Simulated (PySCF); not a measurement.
NICS in rings of unrelated molecules.

Probes without a nucleus sit at each ring's centroid and 1 Å off its mean plane on both sides; NICS is minus the shielding there, NICSzz its component along the normal. Level: GIAO PBE0/pcSseg-1 (PySCF, non-relativistic, gas phase) on the PBE0-D3(BJ)/def2-SVP geometries, one conformer each. Atom numbers follow the mapped SMILES.

Question: Order these rings by mean NICS(1)zz, lowest (most negative) first (ppm).
A. ring Si5–N6–C7–C8–N9 in `[SiH3:1][O:2][SiH2:3][CH2:4][SiH:5]1[NH:6][CH2:7][CH2:8][NH:9]1`
B. ring C3–C4–C6 in `[CH3:1][C:2]1([c:3]2[c:4]([F:5])[c:6]2=[O:7])[CH2:8][CH2:9][CH2:10]1`
C. ring C2–C3–C4–C5–C6–C9 in `[CH3:1][c:2]1[cH:3][cH:4][cH:5][c:6]([PH:7][PH2:8])[cH:9]1`
D. ring C3–C4–N5 in `[H]/[N:1]=[CH:2]\[C@@H:3]1[CH2:4][NH:5]1`
E. ring C3–C4–C5 in `[CH2:1]=[N:2][CH:3]1[CH2:4][CH2:5]1`

Answer: C (-27.1), D (-23.1), E (-22.1), B (-8.1), A (-2.8).

```csv
SMILES,ring,NICS(0),NICS(1),NICS(1)zz,HOMA,rms pucker (Å),ring atoms with four or more neighbours
Cc1cccc(PP)c1,6-membered carbocycle; formal bonds all aromatic,-8.4,-11.2,-27.1,0.97,0.00,0
[H]/N=C\[C@@H]1CN1,3-membered ring with N; formal bonds all single,-45.6,-7.5,-23.1,–,0.00,2
C=NC1CC1,3-membered carbocycle; formal bonds all single,-40.7,-7.3,-22.1,–,0.00,3
CC1(c2c(F)c2=O)CCC1,3-membered carbocycle; bonds drawn aromatic by RDKit's count,-27.6,-8.7,-8.1,0.27,0.00,0
[SiH3]O[SiH2]C[SiH]1NCCN1,5-membered ring with 2 N and Si; formal bonds all single,-7.2,-2.7,-2.8,–,0.14,3
```

NICS(0) gives another order. The isotropic NICS(1) gives another order. HOMA uses Krygowski's 1993 parameters; it is left out where a ring has a four-coordinate atom, a triple bond, no multiple bond or a kind of bond without parameters. NICS(1) and NICS(1)zz are means over the two faces.

Run times: 5 timed runs behind this (PBE0/pcSseg-1 NMR shielding; inputs of 11 to 23 atoms) needed 7.8 to 67 s of wall time each (median 49 s), on one thread of Arm Neoverse V1 or Arm Neoverse V2 (where recorded). Some hosts were shared with other jobs.
